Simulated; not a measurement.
Consider the atomization: `Cl[SiH2]/C=C\[Si](Cl)(Cl)Cl` → 2 C• + 4 Cl• + 4 H• + 2 Si•.

Gas-phase electronic energies from the program, PBE0-D4/def2-TZVP geometries. CBS: MP2 limit from def2 TZ/QZ plus the TZ coupled-cluster correction, frozen cores. This one scheme is used for every species, atoms too. DFT in def2-TZVPP. B3LYP here is the variant with VWN-RPA as its local correlation; programs differ in this. HSE06 is defined as in plane-wave codes. Open shells (•) are unrestricted, without spin–orbit coupling. Spin–orbit coupling would lower the free atoms: a little for C, Cl, Si. Each species was taken in one conformer, which may not be the lowest.

| level | ΔE (kcal/mol) | difference from CCSD(T)/CBS |
| --- | --- | --- |
| LDA (SPW92) | 1191.7 | 143.1 |
| PBE-D4 | 1066.3 | 17.7 |
| revPBE-D4 | 1042.7 | -5.9 |
| BLYP-D4 | 1032.9 | -15.7 |
| B97M-V | 1060.0 | 11.4 |
| PBE0-D4 | 1053.6 | 5.0 |
| B3LYP-D4 | 1038.2 | -10.4 |
| r2SCANh-D4 | 1049.6 | 1.0 |
| HSE06-D4 | 1054.2 | 5.6 |
| CAM-B3LYP-D4 | 1040.4 | -8.2 |
| ωB97X-V | 1053.3 | 4.7 |
| ωB97M-V | 1054.7 | 6.1 |
| B2PLYP | 1026.9 | -21.7 |
| PBE-QIDH | 1048.3 | -0.3 |
| PBE | 1053.2 | 4.6 |
| revPBE | 1010.4 | -38.2 |
| BLYP | 1005.4 | -43.2 |
| r2SCAN | 1052.4 | 3.8 |
| PBE0 | 1042.2 | -6.4 |
| B3LYP | 1017.0 | -31.6 |
| r2SCANh | 1046.0 | -2.6 |
| HSE06 | 1043.4 | -5.2 |
| BHLYP | 999.1 | -49.5 |
| CAM-B3LYP | 1028.5 | -20.1 |
| LC-ωPBE | 1035.2 | -13.4 |
| HF/def2-SVP | 775.1 | -273.5 |
| MP2/def2-SVP | 994.4 | -54.2 |
| CCSD/def2-SVP | 956.9 | -91.7 |
| CCSD(T)/def2-SVP | 970.8 | -77.8 |
| HF/def2-TZVPP | 780.2 | -268.4 |
| MP2/def2-TZVPP | 1047.0 | -1.6 |
| SCS-MP2/def2-TZVPP | 1029.8 | -18.8 |
| CCSD/def2-TZVPP | 994.7 | -53.9 |
| CCSD(T)/def2-TZVPP | 1014.9 | -33.7 |
| HF/def2-QZVPP | 781.7 | -266.9 |
| MP2/def2-QZVPP | 1066.9 | 18.3 |
| SCS-MP2/def2-QZVPP | 1051.2 | 2.6 |
| HF/CBS(def2) | 782.0 | -266.6 |
| MP2/CBS(def2) | 1080.7 | 32.1 |
| CCSD/CBS(def2) | 1028.4 | -20.2 |
| CCSD(T)/CBS | 1048.6 | 0 |

Largest T1 diagnostic among the species: 0.012.

From PBE to PBE0 (25 % exact exchange), in def2-TZVPP and without D4, ΔE moves by −11.0 kcal/mol: exact exchange takes away binding that semilocal exchange gives to molecules. Leaving LDA and LC-ωPBE aside and taking each functional with its dispersion term where it has one, the values, not all of them listed here, spread over 49.2 kcal/mol, from BHLYP-D4 to PBE-D4. LDA lies +138.5 kcal/mol from PBE without D4, its usual overbinding.

For atomizations the MP2-based limit and the directly extrapolated one differ by several kJ/mol either way, and by 10 to 25 for some Ge, Se and Sn compounds, so smaller differences from it don't rank the levels.

Wall times of runs on species here (12 atoms): CCSD(T)/def2-SVP single point, 1.6 s; BHLYP-D4/def2-TZVPP single point, 2 s; PBE-D4/def2-TZVPP single point, 2.5 s; PBE0-D4/def2-TZVPP single point, 3.3 s; wB97X-V/def2-TZVPP single point, 3.7 s; PBE0-D4/def2-TZVP relaxation, 16 s. They ran on one NVIDIA H100 GPU, with 2 threads (processor not recorded). Some GPUs were shared, and the program was a development build.
